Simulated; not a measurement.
Am IV, configuration [Hg] 5f6.25 6p5.75 (fractional occupations, a model configuration).

Calculated with a radial shooting solver on a logarithmic mesh with Libxc functionals: Dirac Kohn-Sham, LDA (Slater exchange, Perdew-Wang correlation), spin-unpolarised, spherical densities, point nucleus; open shells fill j = l - 1/2 first.

Energy parts (eV):
| part | energy |
|---|---|
| total | -830063.61 |
| kinetic | 1037985.12 |
| electron-nucleus | -2160467.45 |
| Hartree | 305820.70 |
| exchange-correlation | -13401.98 |

Orbitals (lengths in bohr, moments of r in powers of bohr; <r^-3> diverges for s and p1/2):
orbital,occ.,eigenvalue (eV),<1/r>,<r^-3>
1s1/2,2,-125271.9,130.6,-
2s1/2,2,-23705.22,33.22,-
2p1/2,2,-22880.25,33.09,-
2p3/2,4,-18385.89,23.65,39710
3s1/2,2,-6063.765,12.03,-
3p1/2,2,-5689.367,11.91,-
3p3/2,4,-4645.060,9.412,9983
3d3/2,4,-4060.547,9.319,1784
3d5/2,6,-3852.621,8.832,1346
4s1/2,2,-1591.868,5.159,-
4p1/2,2,-1421.888,5.043,-
4p3/2,4,-1144.929,4.180,2681
4d3/2,4,-876.8562,4.006,453.0
4d5/2,6,-826.5107,3.834,332.2
4f5/2,6,-473.2853,3.581,83.72
4f7/2,8,-459.8009,3.517,78.01
5s1/2,2,-378.5423,2.316,-
5p1/2,2,-310.8591,2.202,-
5p3/2,4,-242.3034,1.876,660.3
5d3/2,4,-143.6831,1.655,93.52
5d5/2,6,-133.4883,1.588,67.43
6s1/2,2,-77.1110,0.9750,-
6p1/2,2,-57.1442,0.8675,-
6p3/2,3.75,-45.7782,0.7351,105.0
5f5/2,6,-29.4967,1.068,8.223
5f7/2,0.25,-28.2428,1.040,7.443
6d3/2,0,-23.5573,0.5282,8.846
7s1/2,0,-22.9276,0.4113,-
6d5/2,0,-22.6059,0.5077,6.301
7p1/2,0,-17.9285,0.3588,-
7p3/2,0,-15.7642,0.3208,21.29
6f5/2,0,-8.9084,0.2553,0.4599
6f7/2,0,-8.8366,0.2536,0.4460

The highest occupied level is 5f7/2 at -28.243 eV. The density falls to 0.001 e/bohr^3 at r = 3.50 bohr.

Timing: the run behind this took 0.22 s (wall time) on one thread (processor not recorded).
